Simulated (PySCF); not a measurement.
**Computed structure and properties of [Yb(NC)3]−**

System: [Yb(NC)3]− (singlet in the valence; each metal's 4f electrons, 14 of them, lie in its core potential, out of spins and levels); start: template (D3h). Method: PySCF 2.14.0, RKS PBE0, Yb lcecp-0-SVP with ECP60, N def2-SVP, C def2-SVP; non-relativistic Hamiltonian with scalar-relativistic core potentials where named; density fitting; no spin-orbit coupling.

Input of the relaxation:

```python
mol = gto.M(atom='''
Yb    -0.00000    -0.00000    -0.00000
N      2.43425     0.00002    -0.00000
C      3.61430     0.00003    -0.00000
N     -1.21714     2.10811    -0.00000
C     -1.80717     3.13006    -0.00000
N     -1.21711    -2.10813     0.00000
C     -1.80713    -3.13009     0.00000''',
    basis={'Yb': 'lcecp-0-SVP', 'N': 'def2-SVP', 'C': 'def2-SVP'},
    ecp={'Yb': 'lcecp-0-SVP'},
    charge=-1, spin=0)
mf = dft.RKS(mol, xc='PBE0')
mf.grids.atom_grid = (50, 194)  # f atoms: unpruned, at least (60, 302)
mf = mf.density_fit()  # fitting sets: Yb AutoAux, N def2-universal-JKFIT, C def2-universal-JKFIT
mf.conv_tol = 1e-08; mf.max_cycle = 55
mf.kernel(dm0)  # dm0: converged density of the start geometry
# quasi-Newton relaxation in Cartesian coordinates to a largest gradient under 0.00045 Eh/bohr, steps kept in the point group
```

Run from Python with OMP_NUM_THREADS=2; the lines above give its settings. Where DIIS fails, smearing, a level shift and second-order steps follow.
It took 34 s on 2 threads of Intel(R) Xeon(R) Platinum 8488C (Sapphire Rapids), on a shared host, from the converged density of the start.

Course of the relaxation:

| step | energy above end (eV) | largest force component within the symmetry (eV/Å) |
| --- | --- | --- |
| 0 | 0.0284 | 0.315 |
| 1 | 0.0113 | 0.174 |
| 2 | 0.0001 | 0.076 |
| 3 | 0.0001 | 0.065 |
| 4 | 0.0000 | 0.007 |

Relaxed geometry (D3h):

```xyz
7

Yb    0.0000    0.0000    0.0000
N     2.3860    0.0000    0.0000
C     3.5656    0.0000    0.0000
N    -1.1930    2.0663    0.0000
C    -1.7828    3.0879    0.0000
N    -1.1930   -2.0663    0.0000
C    -1.7828   -3.0879    0.0000
```

```json
{"contact": "Yb1–N2 (NC)", "Å": "2.386"}
{"contact": "Yb1–N4 (NC)", "Å": "2.386"}
{"contact": "Yb1–N6 (NC)", "Å": "2.386"}
```

On the finer grid (75, 302):

```
HOMO                                                          : not given (4f levels lie in the core)
LUMO                                                          : not given (4f levels lie in the core)
Dipole about the centre of mass                               : 0.00 D
Set of Mulliken populations of Yb1 outside the core potential : s 2.25, p 6.28, d 0.61, f 0.01
D3(BJ) dispersion energy (not in the energies)                : -0.159 eV
```

```tsv
atom	Mulliken (e)	Löwdin (e)	spin (e)
Yb1	0.85	0.45	0.00
N2	-0.36	-0.26	0.00
C3	-0.26	-0.23	0.00
N4	-0.36	-0.26	0.00
C5	-0.26	-0.23	0.00
N6	-0.36	-0.26	0.00
C7	-0.26	-0.23	0.00
```

The 4f levels lie in the core potential and are missing.

On the grid (50, 194), as all that follows. Harmonic modes: a minimum within the noise of the softest modes; lowest 40 cm⁻¹ (negative: unstable), highest 2190 cm⁻¹, zero-point energy 0.504 eV.

Taking off one NC (charge -1, singlet; the rest: singlet) in vacuum, both parts rigid, costs 3.90 eV; the small basis without counterpoise inflates it.

Rigid scan of NC along the line from its metal:

(distance to N2 (Å), energy (eV)): (2.09, 0.522), (2.19, 0.200), (2.29, 0.043), (2.39, 0.000), (2.49, 0.033), (2.59, 0.117), (2.79, 0.368), (3.09, 0.811), (3.49, 1.364), (3.99, 1.918)

One start shape was tried, so this needn't be the lowest isomer.

An lcecp potential fixes the number of 4f electrons, so in runs with it no electron can move into or out of that shell.
